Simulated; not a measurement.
Reaction (formal exchange of groups at a B–N bond): `NBN` + `C1=CC1` → `NBC1C=C1` + NH₃

Computed with an electronic-structure code on PBE0-D4/def2-TZVP structures; ΔE is electronic, products minus reactants. CCSD(T)/CBS adds triple-zeta CCSD(T) − MP2 to the extrapolated MP2 energy (def2 sets, frozen cores). This one scheme is used for every species. Functionals use def2-TZVPP. Each species was taken in one conformer, which may not be the lowest.

| level | ΔE (kcal/mol) | difference from CCSD(T)/CBS |
| --- | --- | --- |
| revPBE-D4 | 18.8 | -0.2 |
| B97M-V | 19.8 | 0.8 |
| BHLYP-D4 | 21.4 | 2.4 |
| r2SCANh | 20.7 | 1.7 |
| r2SCAN0 | 21.0 | 2.0 |
| CAM-B3LYP | 22.0 | 3.0 |
| RPA@PBE/def2-TZVPP | 18.6 | -0.4 |
| CCSD(T)/def2-TZVPP | 19.2 | 0.2 |
| MP2/CBS(def2) | 18.9 | -0.1 |
| CCSD/CBS(def2) | 19.7 | 0.7 |
| CCSD(T)/CBS | 19.0 | 0 |

Largest T1 diagnostic among the species: 0.011.

At CCSD(T), def2-SVP lies +2.5 kcal/mol from the extrapolated value and def2-TZVPP +0.2 kcal/mol. From BLYP to BHLYP (50 % exact exchange), in def2-TZVPP and without D4, ΔE moves by +1.4 kcal/mol.

CCSD(T)/CBS has its own doubt, a few kJ/mol and more with outer-core shells, so smaller differences from it don't rank the levels.

Wall times of runs on species here (4 to 11 atoms): revPBE-D4/def2-TZVPP single point (4 runs), 0.3 to 2.9 s each; PBE0-D4/def2-TZVP vibrational analysis (4 runs), 7.5 s to 3.5 min each. They ran on 2 to 4 threads of various AMD EPYC and Arm Neoverse processors (where recorded). Some hosts were shared, and the program was a development build.
